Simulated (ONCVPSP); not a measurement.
## Scattering properties, ONCV potential for silicon

silicon (Si), optimised norm-conserving Vanderbilt (ONCV), made with ONCVPSP 4.0.1 (PBE, scalar-relativistic). Core [Ne], reference 3s2 3p2. Waves: 3s: rc 1.70 bohr, ncon 4, nbas 9, qcut 3.8 1/bohr, 3 projectors, debl 1.9 Ha; 3p: rc 2.30 bohr, ncon 5, nbas 10, qcut 4.2 1/bohr, 2 projectors, debl 3.3 Ha; d scattering state at 0.03 Ha: rc 1.95 bohr, ncon 5, nbas 8, qcut 5.4 1/bohr, 3 projectors, debl 1.7 Ha. Local part: polynomial inside 1.40 bohr (lpopt 5, dvloc0 4 Ha). Core correction: Teter function, fcfact 3.25, rcfact 1.5.

The phase is arctan(r·R′/R) of the radial function R(r), unwrapped; energies in Ha, scanned from -2 to 5 Ha. A pole is an energy at which the radial function vanishes at the test radius. The pseudo phase is shifted by a multiple of π to meet the all-electron one at the reference energy, and phase errors are pseudo minus all-electron; the curves can meet again beyond the range given. Levels narrower than the energy grid can be missing from the lists of poles.

```
channel  radius (bohr)  reference energy (Ha)  poles, all-electron  poles, pseudo  unbroken range about the reference energy with phases within 0.05 rad  phase error 1 Ha above the reference energy (rad)
      s           1.73                  -0.40                 2.07           2.07                                                        the whole range                                             -0.000
      p           2.34                  -0.15           0.80, 4.94     0.79, 4.90                                                        the whole range                                             -0.001
      d           1.98                   0.03                 1.85           1.85                                                        the whole range                                             -0.000
```

Phases in the p channel:

| E (Ha) | all-electron | pseudo |
| --- | --- | --- |
| -1.98 | 1.258 | 1.257 |
| -1.80 | 1.232 | 1.231 |
| -1.62 | 1.199 | 1.198 |
| -1.44 | 1.157 | 1.156 |
| -1.26 | 1.100 | 1.099 |
| -1.08 | 1.017 | 1.016 |
| -0.90 | 0.890 | 0.889 |
| -0.72 | 0.675 | 0.673 |
| -0.54 | 0.286 | 0.285 |
| -0.36 | -0.304 | -0.304 |
| -0.18 | -0.821 | -0.821 |
| 0.00 | -1.125 | -1.125 |
| 0.18 | -1.298 | -1.298 |
| 0.36 | -1.408 | -1.409 |
| 0.54 | -1.486 | -1.487 |
| 0.72 | -1.548 | -1.548 |
| 0.90 | -1.600 | -1.601 |
| 1.08 | -1.649 | -1.651 |
| 1.26 | -1.700 | -1.701 |
| 1.44 | -1.757 | -1.759 |
| 1.62 | -1.828 | -1.831 |
| 1.80 | -1.928 | -1.931 |
| 1.98 | -2.088 | -2.094 |
| 2.16 | -2.390 | -2.399 |
| 2.34 | -2.983 | -2.995 |
| 2.52 | -3.685 | -3.692 |
| 2.70 | -4.088 | -4.089 |
| 2.88 | -4.288 | -4.288 |
| 3.06 | -4.402 | -4.402 |
| 3.24 | -4.475 | -4.475 |
| 3.42 | -4.526 | -4.526 |
| 3.60 | -4.564 | -4.564 |
| 3.78 | -4.594 | -4.595 |
| 3.96 | -4.619 | -4.620 |
| 4.14 | -4.641 | -4.642 |
| 4.32 | -4.659 | -4.661 |
| 4.50 | -4.676 | -4.678 |
| 4.68 | -4.691 | -4.694 |
| 4.86 | -4.706 | -4.709 |

Cost: the ONCVPSP run behind this needed 3.6 s (wall time) on one thread (processor not recorded).
